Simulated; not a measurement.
Results of a calculation; reference values are marked as such.
Ac I, configuration [Rn] 6d1 7s2. Level of theory: scalar-relativistic Kohn-Sham, BLYP, spin-polarised, spherical densities, finite nucleus; open shells are filled with parallel spins first (spin-orbit coupling, left out, can overturn this in heavy ions); Fermi nuclear charge, rms radius 5.6697 fm (a radial shooting solver on a logarithmic mesh with Libxc functionals).

Local quantities along the radius. ELF = 1/(1 + alpha^2) is the electron localisation function; alpha = (tau - tau_W)/tau_unif compares the Pauli kinetic energy density with that of the uniform gas (summed over spins). tau is taken from the large components.

```
   r/bohr * ELF (the largest magnitude, 0.999, reaches the edge; | marks zero)
 0.001485 |                                                      *
 0.002045 |                                                      *
 0.002817 |                                                      *
 0.003879 |                                                      *
 0.005385 |                                                      *
 0.007415 |                                                    *
  0.01021 |                                               *
  0.01406 |                               *
  0.01937 |                  *
  0.02688 |                        *
  0.03702 |                                      *
  0.05099 |                                     *
  0.07021 |                     *
  0.09747 |                          *
   0.1342 |                                      *
   0.1848 |                     *
   0.2546 |                        *
   0.3506 |                                      *
   0.4866 |                     *
   0.6702 |                          *
   0.9229 |                                 *
    1.271 |                   *
    1.764 |                                *
     2.43 |                         *
    3.346 |             *
    4.608 |                            *
    6.346 |                           *
    8.809 |   *
    12.13 *
```

On this mesh the ELF has minima near r = 0.019, 0.082, 0.22, 0.57, 1.3, 3.3 bohr, which separate the shells, and maxima near 0.043 (0.74), 0.13 (0.71), 0.35 (0.72), 0.79 (0.65), 2.1 (0.62), 5.4 (0.60).

Time and hardware: the calculation behind this needed 0.43 s of wall time on one thread of Arm Neoverse N1. The host was shared, so the time is rough.
